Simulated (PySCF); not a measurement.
C₈H₉ (charge +1).
Z-matrix (Å and degrees, PBE0-D3(BJ)/def2-SVP geometry), rows numbered from 1:
```
C 
C   1  1.4568
C   2  1.3914  1  128.70
C   3  1.4305  2  122.71  1    -0.11
C   4  1.3771  3  119.86  2   179.92
C   5  1.4063  4  119.70  3     0.02
C   6  1.4027  5  121.74  4    -0.01
C   7  1.3788  6  119.16  5     0.02
H   1  1.1071  2  108.49  3   124.32
H   1  1.1072  2  108.44  3  -123.95
H   1  1.0948  2  115.80  3     0.15
H   2  1.0987  1  115.50  3   179.94
H   4  1.0911  3  120.16  2    -0.08
H   5  1.0915  4  120.44  3  -179.99
H   6  1.0936  5  119.07  4   179.99
H   7  1.0914  6  120.17  5  -179.99
H   8  1.0931  3  119.12  2     0.05
```

Level: PBE0/pcSseg-1 and CAM-B3LYP/def2-SVPD in PySCF, non-relativistic, on one gas-phase PBE0-D3(BJ)/def2-SVP geometry that isn't relaxed in the solvent. The solvent is an IEF-PCM continuum (Bondi radii, 1.10 Å for H, scaled by 1.2). The model holds no explicit solvent molecules, cavitation or dispersion.

Gas phase at PBE0/pcSseg-1: HOMO -12.53 eV, LUMO -8.39 eV.

Q: What does the continuum do to the energy and the frontier levels at PBE0/pcSseg-1 in acetone and water?

A: 
| solvent | ε | E(solvent) − E(gas) (kcal/mol) | polarisation term (kcal/mol) | distortion of the solute (kcal/mol) | HOMO (eV) | LUMO (eV) |
| --- | --- | --- | --- | --- | --- | --- |
| acetone | 20.49 | -49.48 | -50.03 | 0.55 | -8.63 | -4.36 |
| water | 78.36 | -51.38 | -52.01 | 0.63 | -8.49 | -4.22 |

The first energy column is the sum of the next two and covers electrostatics alone. From acetone to water the lowering changes by a factor 1.04, Born's factor 1 − 1/ε by 1.04 and ε itself by 3.8.

Q: Which radius a makes Born's formula ΔE = −(q²/2a)(1 − 1/ε) give the value in water?

A: a = q²(1 − 1/ε)/(2|ΔE|) = 3.19 Å, with q = +1 e and |ΔE| = 0.0819 Eh; the farthest nucleus lies 3.62 Å from the centroid of the nuclei. The formula assumes a point charge at the centre of a sphere.

Q: Which Hirshfeld charges (PBE0/pcSseg-1) respond most in acetone (means over atoms taken as equivalent)?

A: 
| atoms | environment | gas (e) | solvent (e) | change |
| --- | --- | --- | --- | --- |
| C2 | carbon bonded to 2 C and H | +0.139 | +0.156 | +0.017 |
| C6 | aromatic CH carbon | +0.059 | +0.046 | -0.013 |
| H12 | hydrogen on carbon | +0.097 | +0.108 | +0.011 |
| C5/C7 | aromatic CH carbon | -0.004 | -0.014 | -0.010 |
| H13/H17 | aromatic hydrogen | +0.083 | +0.089 | +0.006 |
| H14/H16 | aromatic hydrogen | +0.088 | +0.084 | -0.004 |
| H15 | aromatic hydrogen | +0.095 | +0.092 | -0.003 |
| C1 | methyl carbon | -0.072 | -0.070 | +0.002 |
| H9/H10/H11 | methyl hydrogen | +0.093 | +0.094 | +0.001 |
| C3 | substituted aromatic carbon | +0.013 | +0.014 | +0.001 |
| C4/C8 | aromatic CH carbon | +0.027 | +0.027 | 0.000 |

Gas phase at CAM-B3LYP/def2-SVPD: HOMO -13.69 eV, LUMO -7.31 eV.

Q: What does the continuum do to the energy and the frontier levels at CAM-B3LYP/def2-SVPD in acetone and water?

A: 
```csv
solvent,ε,E(solvent) − E(gas) (kcal/mol),polarisation term (kcal/mol),distortion of the solute (kcal/mol),HOMO (eV),LUMO (eV)
acetone,20.49,-49.51,-50.12,0.61,-9.77,-3.27
water,78.36,-51.41,-52.11,0.70,-9.63,-3.12
```

Q: How does the static polarisability (CAM-B3LYP/def2-SVPD, frozen core, with the continuum's full static response) change?

A: 
```json
{"medium": "gas", "isotropic (au)": "95.1", "principal values (au)": "50.9, 88.7, 145.7", "⟨r²⟩ of the electrons (bohr²)": "1002.9"}
{"medium": "acetone", "isotropic (au)": "135.3", "principal values (au)": "69.2, 126.2, 210.6", "⟨r²⟩ of the electrons (bohr²)": "1003.6"}
{"medium": "water", "isotropic (au)": "138.4", "principal values (au)": "71.0, 129.1, 215.0", "⟨r²⟩ of the electrons (bohr²)": "1003.6"}
```

The isotropic value in water is 1.45 times the gas-phase one; no cavity-field correction is applied. ⟨r²⟩ is taken about the centre of nuclear charge.

The run took 22 s wall on an Arm Neoverse V1 with one thread, shared host with 32 logical CPUs at a one-minute load of 11, and the process peaked at 0.94 GiB of memory. This is the whole shielding run at PBE0/pcSseg-1 in water, SCF included.
